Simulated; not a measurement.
Results of a calculation; reference values are marked as such.
All-electron atom: Os+ in [Xe] 4f14 5d6 6s1.

Code: a radial shooting solver on a logarithmic mesh with Libxc functionals. Model: Dirac Kohn-Sham, exchange-only B88, spin-unpolarised, spherical densities, finite nucleus; open shells fill j = l - 1/2 first; Fermi nuclear charge, rms radius 5.4126 fm.

Energy parts (hartree):
total: -17275.2367
kinetic: 19604.1315
electron-nucleus: -43263.3880
Hartree: 6721.5106
exchange: -337.4907

Orbitals (lengths in bohr, moments of r in powers of bohr; r(90%) holds 90 % of the orbital's charge):
orbital  occ.  eigenvalue (hartree)  r(90%)   <1/r>       <r^4>
1s1/2       2             -2710.236  0.0323   90.41   5.126e-07
2s1/2       2             -471.8995   0.116   22.09  0.00007586
2p1/2       2             -451.9439   0.102   22.06  0.00004542
2p3/2       4             -395.6583   0.113   18.31  0.00006778
3s1/2       2             -109.9845   0.284   8.110    0.002785
3p1/2       2             -101.0301   0.276   8.027    0.002444
3p3/2       4             -88.75665   0.297   7.055    0.003286
3d3/2       4             -73.71001   0.270   6.951    0.002209
3d5/2       6             -71.05106   0.276   6.725    0.002417
4s1/2       2             -23.38700   0.620   3.418     0.06437
4p1/2       2             -19.62518   0.634   3.309     0.06966
4p3/2       4             -16.74082   0.682   2.970     0.09345
4d3/2       4             -10.55776   0.722   2.760      0.1168
4d5/2       6             -10.02355   0.739   2.680      0.1279
4f5/2       6              -2.19875   0.903   2.257      0.3147
4f7/2       8              -2.09567   0.917   2.224      0.3362
5s1/2       2              -3.59786    1.45   1.348       1.908
5p1/2       2              -2.43844    1.60   1.219       2.873
5p3/2       4              -1.98935    1.75   1.097       4.134
5d3/2       4              -0.49946    2.73  0.7580       24.88
5d5/2       2              -0.46022    2.85  0.7273       29.67
6s1/2       1              -0.45301    4.14  0.4503       125.8
6p1/2       0              -0.26269    5.37  0.3503       353.0
6p3/2       0              -0.23086    5.89  0.3165       510.4

The highest occupied level is 6s1/2 at -12.327 eV. The electron density at the nucleus is 1.676e+06 e/bohr^3. For comparison, the ionisation energy in NIST's Atomic Spectra Database is 17 eV (semi-empirical). In exact Kohn-Sham theory the highest level is minus the ionisation energy, but local and semilocal functionals leave it too shallow, through self-interaction and a potential that decays too fast; potentials with the right tail come closer.

Beside tabulated values, note that spin-unpolarised runs miss the spin-polarisation part of the exchange energy of open shells.

Timing: the run behind this took 0.2 s (wall time) on one thread (processor not recorded).
